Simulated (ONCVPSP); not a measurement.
## Building the ONCV potential for Si (PBE, scalar-relativistic).

| Item | Value |
| --- | --- |
| Element | silicon (Si) |
| Generator | ONCVPSP 4.0.1 |
| Type | optimised norm-conserving Vanderbilt (ONCV) |
| Functional | PBE |
| Relativity | scalar-relativistic |
| Frozen core | [Ne] |
| Valence charge | 4 |
| Reference configuration | 3s2 3p1.5 (charge +0.5) |
| Partial waves | 3s: rc 1.45 bohr, ncon 4, nbas 7, qcut 5.6 1/bohr, 2 projectors, debl 0.5 Ha; 3p: rc 1.50 bohr, ncon 5, nbas 9, qcut 5.8 1/bohr, 2 projectors, debl 3.5 Ha; d scattering state at 0.04 Ha: rc 1.25 bohr, ncon 3, nbas 7, qcut 7.7 1/bohr, 2 projectors, debl 0.9 Ha |
| Local potential | polynomial inside 1.15 bohr (lpopt 5, dvloc0 2 Ha) |
| Core correction | Teter function, fcfact 5.75, rcfact 1.15 |

In the s channel the program set the typed energies aside and used -0.541, 0.250 Ha.

All-electron outer shells of the reference configuration (PBE, scalar-relativistic, ld1.x):

```csv
shell,level (eV),outermost node (bohr),outermost maximum (bohr)
2s,-143.93,0.15,0.45
2p,-100.00,–,0.39
3s,-14.73,0.72,1.77
3p,-7.68,0.72,2.09
```

**Question.** Does the generator finish with these settings?

**Answer.** Yes, a potential is produced and its reference levels are reproduced.

**Question.** Estimate the cutoffs (Ha) at which the residual kinetic energy of the hardest occupied pseudo-wave falls to 1 and 0.1 mHa per electron.

**Answer.** 30 Ha and 105 Ha. The cutoffs count occupied waves only; projector 2 of the p channel, the hardest unoccupied one, needs 146 Ha at the loose tolerance.

**Question.** Does the potential have ghost states?

**Answer.** Ghosts flagged at negative energy: s at -123.5 eV; GHOST(+) flags only above 600 eV. A true bound ghost makes a file unfit for plane-wave use.

**Question.** Which valence shell sets the plane-wave cutoff?

**Answer.** 3p: 30 Ha for 1 mHa per electron, against 8 Ha for 3s.

**Question.** Tests: 3s2 3p2; 3s2 3p1; 3s2 3p0; 3s1 3p3. Which has the largest error in its energy relative to the reference configuration, and how large is it?

**Answer.** 3s1 3p3, with +3.1 meV (all-electron minus pseudo) on +3.89 eV.

Timing: the ONCVPSP run behind this took 4.1 s on one thread (processor not recorded).
